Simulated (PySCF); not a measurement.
# Finite-field polarisability of Mg⁺ (magnesium, charge +1)

[Ne] 3s1, 2S determinant. Computed with PySCF 2.14 in aug-cc-pCVTZ-DK (8s7p5d3f, 75 functions), with scalar relativity by spin-free X2C-1e. Frozen: 1s2. Energy changes in a uniform field (μhartree):

```
axis  F (au)        HF       MP2      CCSD   CCSD(T)
   x  0.0023  -101.819   -94.367   -94.793   -94.541
   x  0.0046  -407.182  -377.449  -379.138  -378.129
```

Q: Derive α along x at CCSD(T) from the two fields.

A: With ΔE = −αF²/2 − γF⁴/24, α = −(16 ΔE(F) − ΔE(2F))/(6F²) = 35.74 bohr³.

Q: And the mean polarisability at each level?

A: HF 38.50, MP2 35.68, CCSD 35.84, CCSD(T) 35.74 bohr³.
